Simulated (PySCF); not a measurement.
## Spinor energies of At⁸¹⁺ (astatine, charge +81)

Start: [He] 2s2. Calculated with PySCF 2.14 in an uncontracted even-tempered set (16 s from 76 bohr⁻², ratio 2.4; 13 p from 99 bohr⁻², ratio 2.4; 5 d from 310 bohr⁻², ratio 2.6; 4 f from 460 bohr⁻², ratio 2.6): generalised Hartree-Fock with the X2C-1e Hamiltonian and a Gaussian nucleus; one run each with spin-orbit coupling (SO) switched off, then screened by Boettger's factors.

```
spinor shell  electrons  ε, spin-free (eV)  ε, screened SO (eV)  weight of nominal j (screened SO)  rms radius, screened SO (bohr)
       1s1/2          2          -107128.2            -107128.2                              1.000                          0.0171
       2s1/2          2           -26775.2             -26775.2                              1.000                          0.0667
```

```json
{"quantity": "E (hartree)", "spin-free": "-10006.36766", "screened SO": "-10006.36766"}
{"quantity": "M_J", "spin-free": "0", "screened SO": "0"}
{"quantity": "⟨J²⟩", "spin-free": "0.000", "screened SO": "0.000"}
{"quantity": "⟨L²⟩", "spin-free": "0.000", "screened SO": "0.000"}
{"quantity": "⟨S²⟩", "spin-free": "0.000", "screened SO": "0.000"}
```

Breit and QED terms are absent; they matter most for the inner s and p1/2 levels.

Densities and radii are taken from the X2C orbitals without a picture-change correction, which distorts them close to the nucleus.

Without spin-orbit coupling the j labels of p, d and f shells carry no meaning; the spin-free column gives the mean over the occupied spinors of each nl shell.
